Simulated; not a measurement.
Species: the neptunium ion Np84+. Configuration: [He] 2s2 2p5. Calculated with a radial shooting solver on a logarithmic mesh with Libxc functionals: Dirac Kohn-Sham, exchange-only PBE, spin-unpolarised, spherical densities, finite nucleus; open shells fill j = l - 1/2 first; Fermi nuclear charge, rms radius 5.7436 fm.

Unscreened Slater integrals over Kohn-Sham orbitals (cm^-1). Large and small components are both included. Empty in this configuration: 3s1/2.

F0(2p3/2,2p3/2): 3703900
F2(2p3/2,2p3/2): 1761700
F0(2p3/2,2p1/2): 4056400
G2(2p3/2,2p1/2): 1661800
F0(2p3/2,2s1/2): 3646200
G1(2p3/2,2s1/2): 2064300
F0(2p3/2,1s1/2): 5052100
G1(2p3/2,1s1/2): 811760
F0(2p3/2,3s1/2): 1932900
G1(2p3/2,3s1/2): 205290
F0(2p1/2,2p1/2): 4578100
F0(2p1/2,2s1/2): 3996600
G1(2p1/2,2s1/2): 1954400
F0(2p1/2,1s1/2): 6452100
G1(2p1/2,1s1/2): 1016300
F0(2p1/2,3s1/2): 2012700
G1(2p1/2,3s1/2): 210700
F0(2s1/2,2s1/2): 3656200
F0(2s1/2,1s1/2): 5391600
G0(2s1/2,1s1/2): 727690
F0(2s1/2,3s1/2): 1937400
G0(2s1/2,3s1/2): 200480
F0(1s1/2,1s1/2): 1.5719e+07
F0(1s1/2,3s1/2): 2369400
G0(1s1/2,3s1/2): 177930
F0(3s1/2,3s1/2): 1490600

Run time: the calculation behind this took 0.04 s of wall time on one thread (processor not recorded).
